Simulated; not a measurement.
Input:

Input:
```yaml
crystal:
  periodic: [false, false, false]
  atoms:
    - {symbol: Ta, position_ang: [0.12825472, -0.15503597, 0.18221722]}
    - {symbol: O, position_ang: [-0.45903064, -1.45647767, -0.77966176]}
    - {symbol: O, position_ang: [0.25772015, 1.46155610, -0.85116494]}
    - {symbol: O, position_ang: [-0.96901379, 1.40962477, -0.03190546]}
basis:
  gaussian:
    orbitals: def2-SVP
hamiltonian:
  xc: {name: PBE0}
magnetization: {spin_polarized: true, initial_magnetization: 1}
```

Question: Predict the final energy.

Answer: -282.20898 Eh (PBE0/def2-SVP). The basis has 74 functions.

The spin state was set by rule; other spins were not relaxed.
